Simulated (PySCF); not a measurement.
Isomers of C5H14AlN and their computed core-level spectra.

Theory: delta-SCF UKS SCAN, pcX-2 on the ionised atom, pcseg-1 elsewhere, spin-free X2C in PySCF 2.14.0. Geometries: PBE0-D3(BJ)/def2-SVP; isolated species, one conformer each.

Line lists (1s up to Mg, 2p3/2 beyond, nothing for Al; areas count atoms within a level, one atom standing for each set equivalent by bonding):
1. C 1s: 289.39 (area 1), 290.32 (area 1), 290.44 (area 1), 291.22 (area 2) eV; N 1s: 403.69 eV
2. C 1s: 290.88 (area 1), 290.97 (area 1), 291.02 (area 1), 291.93 (area 1), 292.18 (area 1) eV; N 1s: 406.46 eV
3. C 1s: 288.90 (area 1), 290.54 (area 1), 291.70 (area 1), 292.01 (area 2) eV; N 1s: 406.17 eV
4. C 1s: 290.84 (area 1), 291.12 (area 1), 291.96 (area 2), 292.05 (area 1) eV; N 1s: 406.28 eV

Structures:
A. `C[N@@H+]([AlH3-])C1CCC1`
B. `C[N+]1(C)[AlH2-][CH2]CC1`
C. `CC[CH2][AlH][N](C)C`
D. `C=CC[N+](C)(C)[AlH3-]`

Match each list to its structure.

- 1 = C: another candidate has the same counts of sites, so positions decide. C 1s: 289.39 chain CH2 carbon, 290.32 methyl carbon, 290.44 chain CH2 carbon, 291.22 N-methyl carbon (×2); N 1s: 403.69 nitrogen bonded to Al and 2 C.
- 2 = A: no other candidate has these counts of sites. C 1s: 290.88 four-membered-ring carbon, 290.97 four-membered-ring carbon, 291.02 four-membered-ring carbon, 291.93 sp3 carbon bound to nitrogen, 292.18 N-methyl carbon; N 1s: 406.46 nitrogen bonded to Al, 2 C and H.
- 3 = B: another candidate has the same counts of sites, so positions decide. C 1s: 288.90 ring CH2 carbon, 290.54 ring CH2 carbon, 291.70 sp3 carbon bound to nitrogen, 292.01 N-methyl carbon (×2); N 1s: 406.17 nitrogen bonded to Al and 3 C.
- 4 = D: another candidate has the same counts of sites, so positions decide. C 1s: 290.84 terminal =CH2 carbon, 291.12 alkene CH carbon, 291.96 N-methyl carbon (×2), 292.05 sp3 carbon bound to nitrogen; N 1s: 406.28 nitrogen bonded to Al and 3 C.

Cost: 4 timed runs behind this (inputs of 21 atoms) needed 1.9 to 4.4 min of wall time each, on one thread of Arm Neoverse N1 or Arm Neoverse V1 (where recorded). Some hosts were shared with other jobs, which can slow a run.
